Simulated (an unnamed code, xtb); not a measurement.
## C4H4F2O3: 3 structures ranked

3 gas-phase structures of C4H4F2O3, from a drawn sample of its isomers (lower ones may exist). Each was relaxed with GFN2-xTB; where two conformers were screened, the lower at r2SCAN-D4/def2-SVP is listed:

A. `O=C1C[C@H](OC(F)F)O1`, a singlet
B. `O=C(O)[C@@]1(F)C[C@@H](F)O1`, a singlet
C. `O=C1OC[C@H](C(F)F)O1`, a singlet

Q: Estimate their order in r2SCAN-D4/def2-SVP energy at these geometries, lowest first.

A: Calculated order at r2SCAN-D4/def2-SVP: C (0.000), A (0.520), B (0.651) eV.

Energies above the lowest of each column, in eV; the last columns are at B3LYP/def2-SVP geometries (a dash: not run or not comparable):

| structure | GFN2-xTB | HF/STO-3G | r2SCAN-D4/def2-SVP | B3LYP/def2-SVP | CCSD(T)/def2-SVP + ΔMP2/def2-TZVPP |
| --- | --- | --- | --- | --- | --- |
| C | 0.000 | 0.000 | 0.000 | 0.000 | 0.000 |
| A | 0.966 | 0.783 | 0.520 | 0.520 | 0.504 |
| B | 1.165 | 1.271 | 0.651 | 0.663 | – |

Every level run on C puts it lowest or level with the lowest. Some further structures that were screened fall inside this span and aren't listed. Flexible structures stand in one conformer each, not always the lowest. Frequencies (GFN2-xTB) were run for A, C alone. ΔMP2 is the change of the MP2 energy from the smaller to the larger basis.

Programs: unnamed code, xtb 6.7.1.

Wall times with 13 atoms in the input: unnamed code (13 runs), 0.18 to 44 s each. They ran on 4 threads of Arm Neoverse V2. The hosts were shared, and the unnamed code was a development build.
